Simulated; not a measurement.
Computed with an electronic-structure code on PBE0-D4/def2-TZVP structures; ΔE is electronic, products minus reactants. CCSD(T)/CBS adds triple-zeta CCSD(T) − MP2 to the extrapolated MP2 energy (def2 sets, frozen cores). This one scheme is used for every species. Functionals use def2-TZVPP. B3LYP here is the variant with VWN-RPA as its local correlation; programs differ in this. Each species was taken in one conformer, which may not be the lowest.

Reaction (hydrogenolysis of a B–F bond): `OC1(O)CB1F` + H₂ → `OC1(O)BC1` + H–F

| level | ΔE (kJ/mol) |
| --- | --- |
| B3LYP | 95.2 |
| MP2/def2-QZVPP | 89.1 |
| SCS-MP2/def2-QZVPP | 88.8 |
| MP2/CBS(def2) | 87.4 |

Problem. What does CCSD(T)/CBS give? (An estimate is asked.)

Solution. The calculation gave: +87.0 kJ/mol. The listed levels differ from it by 8.2, 2.1, 1.8, 0.4 kJ/mol.

Largest T1 diagnostic among the species: 0.013.

From BLYP to BHLYP (50 % exact exchange), in def2-TZVPP and without D4, ΔE moves by −7.7 kJ/mol. Leaving LDA and LC-ωPBE aside and taking each functional with its dispersion term where it has one, the values, not all of them listed here, spread over 13.1 kJ/mol, from PBE-QIDH to BLYP-D4. LDA lies +4.2 kJ/mol from PBE without D4.

CCSD(T)/CBS has its own doubt, a few kJ/mol and more with outer-core shells, so smaller differences from it don't rank the levels.

Wall-clock times of runs on species here (2 to 10 atoms): CCSD(T)/def2-QZVPP single point (2 runs), 0.15 to 0.75 s each on 2 threads; CCSD(T)/def2-TZVPP single point (4 runs), 0.1 s to 3.1 min each on 2 to 4 threads. They ran on Arm Neoverse V1 or Arm Neoverse V2 (where recorded). Some hosts were shared, and the program was a development build.
